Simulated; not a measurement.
All-electron atom: the plutonium ion Pu59+ in [Ar] 3d10 4s2 4p5 (the NIST ground configuration).

Method: scalar-relativistic Kohn-Sham, BLYP, spin-unpolarised, spherical densities, finite nucleus; Fermi nuclear charge, rms radius 5.8948 fm; computed with a radial shooting solver on a logarithmic mesh with Libxc functionals.

Energy parts (eV):
| part | energy |
|---|---|
| total | -727010.85 |
| kinetic | 875086.32 |
| electron-nucleus | -1717244.25 |
| Hartree | 124745.99 |
| exchange-correlation | -9598.92 |

Orbitals (lengths in bohr, moments of r in powers of bohr; r(90%) holds 90 % of the orbital's charge):
| orbital | occ. | eigenvalue (eV) | r(90%) |
|---|---|---|---|
| 1s | 2 | -125644.7 | 0.0245 |
| 2s | 2 | -26474.44 | 0.0867 |
| 2p | 6 | -22448.66 | 0.0849 |
| 3s | 2 | -9146.679 | 0.207 |
| 3p | 6 | -8022.625 | 0.216 |
| 3d | 10 | -7113.741 | 0.202 |
| 4s | 2 | -4392.659 | 0.397 |
| 4p | 5 | -3974.639 | 0.419 |

The highest occupied level is 4p at -3974.6 eV. Summed over all electrons, <r^2> = 1.088 bohr^2, which gives a Langevin (diamagnetic) susceptibility term of -0.862 x 10^-6 cm^3/mol. The electron density at the nucleus is 8.037e+06 e/bohr^3 (large components only). The density falls to 0.001 e/bohr^3 at r = 0.77 bohr. For comparison, the ionisation energy in NIST's Atomic Spectra Database is 3911 eV (theoretical). In exact Kohn-Sham theory the highest level is minus the ionisation energy; the functional's error, spin-orbit coupling or QED terms that a run lacks, the filling of open shells and the uncertainty of a tabulated value can all part the two.

Beside tabulated values, note that spin-unpolarised runs miss the spin-polarisation part of the exchange energy of open shells, and scalar-relativistic runs lack spin-orbit coupling.

The run behind this took 0.1 s of wall time on one thread (processor not recorded).
